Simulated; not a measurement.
The numbers below are computed, except where a source is named.
The americium ion Am1.6+, configuration [Rn] 5f7 7s(up 0.4, down 0) (fractional occupations, a model configuration). Level of theory: scalar-relativistic Kohn-Sham, BLYP, spin-polarised, spherical densities, point nucleus; open shells are filled with parallel spins first (spin-orbit coupling, left out, can overturn this in heavy ions) (a radial shooting solver on a logarithmic mesh with Libxc functionals).

Normalised radial functions P(r) = r R(r), r in bohr:

r,5d down
0.002201,0.0003
0.002583,0.0004
0.003031,0.0006
0.003557,0.0009
0.004141,0.0013
0.00486,0.0020
0.005703,0.0030
0.006693,0.0046
0.007791,0.0068
0.009143,0.0102
0.01073,0.0152
0.01259,0.0225
0.01478,0.0331
0.0172,0.0472
0.02019,0.0679
0.02369,0.0962
0.0278,0.1338
0.03262,0.1821
0.03798,0.2383
0.04457,0.3069
0.0523,0.3804
0.06138,0.4497
0.07203,0.5004
0.08385,0.5138
0.0984,0.4712
0.1155,0.3532
0.1355,0.1546
0.159,-0.1078
0.1851,-0.3762
0.2172,-0.6130
0.2549,-0.7266
0.2992,-0.6550
0.3511,-0.3811
0.4087,0.0277
0.4796,0.5210
0.5629,0.9576
0.6605,1.2297
0.7751,1.2859
0.9024,1.1587
1.059,0.9071
1.243,0.6232
1.458,0.3760
1.698,0.2051
1.992,0.0940
2.338,0.0366
2.744,0.0119
3.22,0.0031
3.748,0.0007
4.399,0.0001
5.162,0.0000
6.057,0.0000
7.108,0.0000
8.275,0.0000
9.711,0.0000
11.4,0.0000

5d down: eigenvalue -118.80 eV, 2 radial nodes at r = 0.149, 0.405 bohr, <r> = 0.823 bohr, 90 % of the charge inside 1.20 bohr.

The run behind this took 0.38 s (wall time) on one thread (processor not recorded).
